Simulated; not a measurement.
Species: [Fe(NH3)4]2+ (charge 2, multiplicity 1).

Give a relaxed geometry from PBE-D3(BJ)/def2-SVP.

One answer among several that fit: the end point of this relaxation (other conformers can exist).
Z-matrix (Å, degrees):
```
Fe
N 1 1.9614
H 2 1.0363 1 115.42
H 2 1.0363 3 104.33 1 127.73
H 2 1.0402 3 104.02 4 108.75
N 1 1.9614 2 103.03 3 60.83
H 6 1.0363 1 115.42 2 60.82
H 6 1.0364 7 104.33 1 127.73
H 6 1.0402 7 104.02 8 108.75
N 1 2.0219 2 94.56 3 156.57
H 10 1.0371 1 118.41 2 -51.82
H 10 1.0383 11 103.50 1 -126.31
H 10 1.0383 11 103.50 12 -107.38
N 1 2.0219 2 94.54 3 -34.92
H 14 1.0371 1 118.41 2 51.65
H 14 1.0383 15 103.50 1 -126.31
H 14 1.0383 15 103.50 16 -107.38
```
